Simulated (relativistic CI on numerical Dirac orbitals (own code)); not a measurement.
## Electric-dipole lines of Es⁸⁵⁺

Method of calculation: Dirac-Coulomb-Breit CI, KLI orbitals optimised for each configuration, model QED (radiative potential, 1s self-energy scaled to tabulated hydrogen-like ionisation energies), unscaled Slater integrals (own radial code, finite nucleus).

Configurations in the expansion (outside the closed core [Ne]): 3s2.3p2, 3s2.3p.3d, 3s.3p3, 3s2.3d2, 3p4, 3s.3p2.3d, 3p2.3d2, 3s.3p.3d2, 3p3.3d, 3s2.3d.4s, 3s2.3d.4p, 3s2.3p.4s, 3s.3p.3d.4s, 3s2.3p.4p, 3p3.4s, 3s.3p.3d.4p, 3s2.3p.4d, 3p3.4p, 3s2.3p.4f, 3s.3p2.4s, 3p2.3d.4s, 3p2.3d.4p, 3s.3p2.4p, 3s.3p2.4d, 3s.3p2.4f, 3s2.4s2, 3s2.3p.5s, 3s2.4s.4p, 3s2.3p.5p, 3s2.3p.5d, 3s2.3p.5f, 3s2.4p2, 3s2.3p.5g, 3s.3p.4s2, 3s.3p.4s.4p, 3s.3p2.5s. Levels of other configurations are missing.

```csv
λ vac (Å),Lower,Upper,A (s⁻¹),E lower (eV),E upper (eV)
2.1393,3s.3p3 3P°_2 [4],3s.3p2.4d 3D_3 [323],3.84e+14,1789.19,7584.84
2.1426,3s2.3p2 3P_1 [2],3s2.3p.4d 3P°_2 [301],2.67e+14,1510.33,7296.82
2.1434,3s2.3p2 1D_2 [3],3s2.3p.4d 3F°_3 [302],4.01e+14,1522.51,7307.01
2.2295,3s2.3p.3d 3F°_2 [6],3s2.3p.4f 3G_3 [314],8.03e+14,1827.81,7388.91
2.2330,3s.3p2.3d 3D_1 [8],3s.3p2.4f 3F°_2 [335],7.48e+14,2114.41,7666.85
2.2361,3s.3p2.3d 3D_2 [9],3s.3p2.4f 3F°_3 [337],8.21e+14,2125.96,7670.60
2.2571,3s2.3p.3d 3D°_1 [7],3s2.3p.4f 3F_2 [317],4.83e+14,1905.93,7398.95
2.3472,3s2.3p.3d 3P°_2 [10],3s2.3p.4f 3D_3 [319],7.74e+14,2168.00,7450.26
2.3473,3s2.3p.3d 3F°_3 [11],3s2.3p.4f 3G_4 [321],8.26e+14,2171.72,7453.72
2.3486,3s.3p2.3d 3D_3 [12],3s.3p2.4f 3F°_4 [349],8.36e+14,2448.20,7727.26
2.3544,3s.3p2.3d 3D_2 [13],3s.3p2.4f 3F°_3 [350],8.04e+14,2469.99,7736.13
6.5052,3s2.3p2 3P_0 [1],3s2.3p.3d 3D°_1 [7],7.97e+13,0.00,1905.93
6.5179,3s2.3p2 3P_1 [2],3s2.3p.3d 3P°_1 [24],6.86e+13,1510.33,3412.55
6.5189,3s2.3p.3d 3P°_2 [10],3s2.3d2 3P_2 [76],5.25e+13,2168.00,4069.92
6.5232,3s.3p2.3d 3D_2 [9],3s.3p.3d2 3D°_2 [73],6.81e+13,2125.96,4026.64
6.5387,3s.3p3 1P°_1 [5],3s.3p2.3d 3D_1 [43],7.63e+13,1820.99,3717.14
6.5436,3s2.3p.3d 3F°_3 [11],3s2.3d2 1G_4 [75],5.58e+13,2171.72,4066.46
6.5491,3s2.3p2 1D_2 [3],3s.3p3 1D°_2 [25],6.66e+13,1522.51,3415.67
6.5558,3s.3p2.3d 3D_3 [12],3s.3p.3d2 3F°_4 [96],5.76e+13,2448.20,4339.43
6.5604,3s.3p3 3P°_2 [4],3s.3p2.3d 3D_2 [39],4.65e+13,1789.19,3679.08
6.5711,3s.3p2.3d 3D_2 [13],3s.3p.3d2 3G°_3 [99],4.45e+13,2469.99,4356.80
6.5787,3s2.3p.3d 3F°_3 [11],3s2.3d2 3F_3 [74],4.58e+13,2171.72,4056.34
6.5892,3s.3p2.3d 3D_3 [12],3s.3p.3d2 5D°_3 [94],4.49e+13,2448.20,4329.85
6.6222,3s2.3p2 1D_2 [3],3s2.3p.3d 3F°_3 [22],3.38e+13,1522.51,3394.75
6.6268,3s.3p3 3P°_2 [4],3s.3p2.3d 3D_3 [34],2.80e+13,1789.19,3660.13
6.6581,3s2.3p.3d 3D°_1 [7],3s2.3d2 3F_2 [46],8.74e+13,1905.93,3768.08
6.7207,3s2.3p2 1D_2 [3],3s.3p3 3P°_1 [21],4.15e+13,1522.51,3367.33
6.7224,3s.3p2.3d 3D_2 [9],3p3.3d 3F°_3 [60],3.97e+13,2125.96,3970.32
6.7256,3s2.3p.3d 3F°_2 [6],3s.3p2.3d 3G_3 [37],3.37e+13,1827.81,3671.27
6.7386,3s2.3p.3d 3F°_3 [22],3s.3p2.3d 3F_3 [129],5.31e+13,3394.75,5234.66
```

Terms are leading LS components. Brackets give the number of a level in order of energy, since labels repeat. The list gives strong lines, with weight on those to low levels, without lines whose two gauges differ by over a factor of 2.5, among the lowest 400 of 1108 levels, so that lines to higher ones, which can be the strongest, are missing. Levels whose partners in the same complex of configurations lie outside the list can be far off, and so can their lines. Rates are taken at the computed energies, electric ones in the length gauge.

At this charge energies of transitions that change n are usually good to better than 1 %, and those within a shell (Δn = 0) to a few per cent.

LS names give the leading component of a level, which can be under half, so a name can repeat, a term be missing and a line seem to break the LS rules.

The run behind this took 2.7 s on one thread (processor not recorded).
